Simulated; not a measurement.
def2 core potentials replace the inner electrons of Sn.

The numbers are results of an electronic-structure code with frozen-core CCSD(T)/def2-TZVPP // PBE0-D3(BJ)/def2-SVP, not measurements.

Input:
```yaml
crystal:
  periodic: [false, false, false]
  atoms:
    - { symbol: C, position_ang: [-1.468444, -0.487837, 0.13131] }
    - { symbol: C, position_ang: [-0.547044, 0.675721, -0.19242] }
    - { symbol: Sn, position_ang: [1.508619, 0.10519, -0.023366] }
    - { symbol: Cl, position_ang: [1.995836, -1.667773, -1.470073] }
    - { symbol: Cl, position_ang: [3.023738, 1.817754, -0.500788] }
    - { symbol: Cl, position_ang: [1.980917, -0.649756, 2.140133] }
    - { symbol: H, position_ang: [-1.309961, -1.33466, -0.553388] }
    - { symbol: H, position_ang: [-1.317221, -0.852615, 1.158494] }
    - { symbol: H, position_ang: [-2.521987, -0.17938, 0.039988] }
    - { symbol: H, position_ang: [-0.675757, 1.527952, 0.492067] }
    - { symbol: H, position_ang: [-0.668594, 1.045402, -1.221957] }
basis:
  gaussian: { orbitals: def2-TZVPP }
correlation:
  method: ccsd_t
```

Output:

```
Functional definition: HF
1969 factors; integrals over basis functions are off by at most 9.7e-4 eV
mean field evaluation 1: about -45459.1243 eV, gradient 3.4e1 eV
mean field evaluation 2: about -45459.3625 eV, gradient 3.5e1 eV
mean field evaluation 4: about -45462.5748 eV, gradient 3.6e0 eV
mean field evaluation 8: about -45462.6306 eV, gradient 2.2e-1 eV
mean field evaluation 16: about -45461.5598 eV, gradient 1.8e1 eV
mean field -45462.63085425 eV, -1670.7208682159 hartree, gradient 5.5e-6 eV, S^2 0.000000; 0 other end points of the search recorded, 0 dependent functions left out
21 core orbitals not correlated
reference -45462.63085425 eV, -1670.7208682159 hartree; 24, 24 occupied and 263, 263 virtual orbitals, 1969 factors
second order -33.53731394 eV of doubles, -0.00000000 eV of singles
cycle   1  -34.26886022 eV  change   -7.3e-1 eV  update   1.2e-1
cycle   2  -35.00650526 eV  change   -7.4e-1 eV  update   3.2e-2
cycle   3  -35.15106871 eV  change   -1.4e-1 eV  update   1.7e-2
cycle   4  -35.13673001 eV  change    1.4e-2 eV  update   3.8e-3
cycle   5  -35.13486717 eV  change    1.9e-3 eV  update   1.5e-3
cycle   6  -35.13511831 eV  change   -2.5e-4 eV  update   3.8e-4
cycle   7  -35.13497357 eV  change    1.4e-4 eV  update   1.3e-4
cycle   8  -35.13496051 eV  change    1.3e-5 eV  update   4.4e-5
perturbative correction -1.42513818 eV, -0.0523728621 hartree
Total energy: -45499.19095295 eV, -1672.0644270615 hartree
```

Cost: about 60 core-minutes (a rough figure).
